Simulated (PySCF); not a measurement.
Species: C7H10OSSi.
Z-matrix (Å and degrees, GFN2-xTB geometry), rows numbered from 1:
```
C 
O   1  1.4122
C   2  1.3432  1  115.67
C   3  1.3360  2  134.02  1   177.87
C   4  1.5121  3   93.51  2  -177.94
C   5  1.5173  4  114.52  3    82.98
S   6  1.7390  5  131.56  4    93.55
Si  7  2.1546  6  101.38  5     4.72
C   6  1.3367  5   94.68  4   -83.96
C   9  1.5128  6   93.65  5    -0.11
H   1  1.0881  2  106.21  3  -175.63
H   1  1.0934  2  111.34  3   -56.48
H   1  1.0947  2  111.16  3    65.48
H   4  1.0707  3  134.78  2    -1.69
H   5  1.0847  4  119.51  3  -127.12
H   8  1.4594  7  108.14  6    63.52
H   8  1.4556  7  108.58  6   -57.42
H   8  1.4520  7  101.95  6  -177.46
H   9  1.0718  6  134.59  5   176.80
H  10  1.0849  3  119.52  2   -56.12
```

Definitions: NICS(0) = −σiso at the ring centroid; NICS(1) = −σiso and NICS(1)zz = −σzz at ±1 Å along the ring normal z. Level: GIAO PBE0/pcSseg-1 (PySCF, non-relativistic, gas phase) on the GFN2-xTB geometry, one conformer.

Ring bond lengths (Å), with Mayer bond orders in brackets: C3–C4 1.336 (1.73), C4–C5 1.512 (1.00), C5–C10 1.557 (0.96), C10–C3 1.518 (0.99); C5–C6 1.517 (0.95), C6–C9 1.337 (1.72), C9–C10 1.513 (0.99), C10–C5 1.557 (0.96).

Q: Give the NICS values of each ring in ppm.

A: 
```csv
ring,type,NICS(0),"NICS(1), two faces","NICS(1)zz, two faces",rms pucker (Å),"centre to ring atoms, mean (Å)"
C3–C4–C5–C10,"4-membered carbocycle; formal bonds 1 double, 3 single",-8.1,-3.3 / -2.7,-2.5 / -3.3,0.00,1.05
C5–C6–C9–C10,"4-membered carbocycle; formal bonds 1 double, 3 single",-3.4,-2.6 / -2.6,-0.4 / -2.4,0.00,1.05
```

Q: What do they say, and how far can they be read as aromaticity?

A: 
- C3–C4–C5–C10: mean NICS(1)zz -2.9 ppm, near zero. C5, C10 have four or more neighbours; no verdict on aromaticity is drawn. NICS(0) lies 5 ppm below the mean NICS(1).
- C5–C6–C9–C10: mean NICS(1)zz -1.4 ppm, near zero. C5, C10 have four or more neighbours, and the NICS criterion for π rings isn't applied.

Q: At the second NICS(1) probe listed for ring C3–C4–C5–C10, 1 Å off the ring, what do the in-plane components average?

A: The isotropic value is a third of the trace: (3 × -2.7 − (-3.3))/2 = -2.4 ppm.

Q: How shielded are the nuclei of the rings and their hydrogens (means over atoms taken as equivalent)?

A: 
```csv
atoms,environment,σ isotropic (ppm),"principal values of the symmetric part, first atom (ppm)"
C3,vinylic carbon bearing oxygen,14.5,"-82.8, 25.8, 100.7"
C4,alkene CH carbon,75.9,"3.5, 75.2, 149.1"
C5,sp3 carbon at a ring junction,142.6,"111.7, 142.4, 173.8"
C6,fully substituted alkene carbon,26.4,"-82.2, 16.2, 145.3"
C9,alkene CH carbon,46.3,"-61.8, 51.8, 148.8"
C10,sp3 carbon at a ring junction,136.7,"115.3, 136.7, 158.2"
H14,vinylic hydrogen,26.60,"23.7, 27.0, 29.0"
H15,methine hydrogen,28.04,"24.3, 28.0, 31.9"
H19,vinylic hydrogen,25.31,"22.9, 25.2, 27.9"
H20,methine hydrogen,27.56,"24.4, 27.4, 30.9"
```

Cost: the PBE0/pcSseg-1 NMR shielding run behind this (20 atoms in its input) took 75 s (wall time) on one thread of Arm Neoverse V1, with a peak memory of 1.1 GiB. The host was shared with other jobs.
